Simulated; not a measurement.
def2 core potentials replace the inner electrons of Sn.

Species: adamantane-like cage (HSn)3(2,2,2-trifluoroethylSn)O6 (charge 0, multiplicity 1).

Q: Give a relaxed geometry from B3LYP-D3(BJ)/def2-SVP.

A: the end point of this relaxation.
Z-matrix (Å, degrees):
```
Sn
O 1 1.9888
O 1 1.9939 2 105.48
O 1 1.9947 2 105.08 3 -110.42
Sn 3 1.9950 1 117.98 2 -54.74
O 5 1.9935 3 104.63 1 54.28
Sn 6 1.9935 5 118.85 3 -54.93
O 7 1.9939 6 104.54 5 -54.47
Sn 8 1.9936 7 118.75 6 54.50
O 9 1.9938 8 104.58 7 -54.63
H 7 1.6985 6 114.13 5 -179.85
H 5 1.6990 6 114.06 7 179.66
H 9 1.6992 8 114.01 7 -179.78
C 1 2.1525 2 117.55 7 -179.85
H 14 1.0981 1 108.00 2 103.01
H 14 1.0985 15 109.32 1 -115.38
C 14 1.5059 15 110.08 16 -120.49
F 17 1.3429 14 111.60 15 -56.01
F 17 1.3446 18 107.37 14 -122.32
F 17 1.3469 18 107.65 19 -115.20
```
